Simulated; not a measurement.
Reactions of C3H11BSi, SMILES `BCC[SiH2]C`.

Computed with an electronic-structure code on PBE0-D4/def2-TZVP structures; ΔE is electronic, products minus reactants. CCSD(T)/CBS is the MP2 limit (def2-TZVPP, def2-QZVPP) plus CCSD(T) − MP2 in def2-TZVPP, frozen cores. This one scheme is used for every species. Functionals use def2-TZVPP. For Ge, Se outer-core shells are correlated without core-valence functions, which leaves a few kJ/mol of doubt a bond. Scalar relativity is left out up to krypton. One conformer a species, not always the lowest. Close contacts that the SMILES don't draw, and that count in the energies: Cl···B 2.13 Å in `BC(Cl)CC`.

| reaction | MP2/CBS(def2) (kcal/mol) | ωB97M-V (kcal/mol) | PBE0-D4 (kcal/mol) | ωB97X-V (kcal/mol) |
| --- | --- | --- | --- | --- |
| `BCC[SiH2]C` + `C=N` → `C=NC[SiH2]C` + `BC` | 0.1 | 0.1 | -0.6 | -0.1 |
| `BCC[SiH2]C` + `[F][GeH2][CH2]Cl` → `C[SiH2][GeH2][F]` + `BCCCCl` | -2.0 | -2.9 | -5.2 | -3.8 |
| `BCC[SiH2]C` + `[AlH2][SH]` → `C[SiH2]C[S][AlH2]` + `BC` | 6.0 | 7.3 | 7.0 | 8.1 |
| `BCC[SiH2]C` + `OC(F)F` → `BCOC(F)F` + `C[SiH2]C` | 11.4 | 9.0 | 9.7 | 8.5 |
| `BCC[SiH2]C` + `CB(Cl)Cl` → `BB(C)Cl` + `C[SiH2]CCCl` | 38.8 | 37.9 | 36.4 | 36.4 |
| `BCC[SiH2]C` + `OCS` → `BSCO` + `CC[SiH2]C` | -28.4 | -27.3 | -28.8 | -27.0 |
| `BCC[SiH2]C` + `CCCCl` → `BC(Cl)CC` + `CC[SiH2]C` | -4.6 | -3.9 | -4.8 | -2.8 |
| `BCC[SiH2]C` + `OCO` → `BOCO` + `CC[SiH2]C` | -34.0 | -34.0 | -33.2 | -33.9 |
| `BCC[SiH2]C` + H₂ → `BC` + `C[SiH2]C` | -18.1 | -19.5 | -19.4 | -19.5 |
| `BCC[SiH2]C` + `B[Se]C=O` → `C[SiH2][Se]C=O` + `BCCB` | -1.8 | 0.4 | -1.9 | 2.1 |

Give the CCSD(T)/CBS values in the same order. (An estimate is asked.)

The program gave: 0.6, -3.0, 7.6, 10.0, 36.7, -27.8, -3.8, -33.9, -18.9, 1.3 kcal/mol.

Largest T1 diagnostic: 0.016, for `B[Se]C=O`.

Wall-clock times of runs on species here (2 to 16 atoms): PBE0-D4/def2-TZVPP single point (26 runs), 0.05 to 6 s each; wB97X-V/def2-TZVPP single point (26 runs), 0.15 to 14 s each; MP2/def2-QZVPP single point (21 runs), 7.5 to 48 s each; PBE0-D4/def2-TZVP vibrational analysis (18 runs), 0.15 s to 3.3 min each. They ran on 2 to 4 threads of various AMD EPYC, Arm Neoverse and Intel Xeon processors (where recorded). Some hosts were shared with other jobs. The program was a development build.
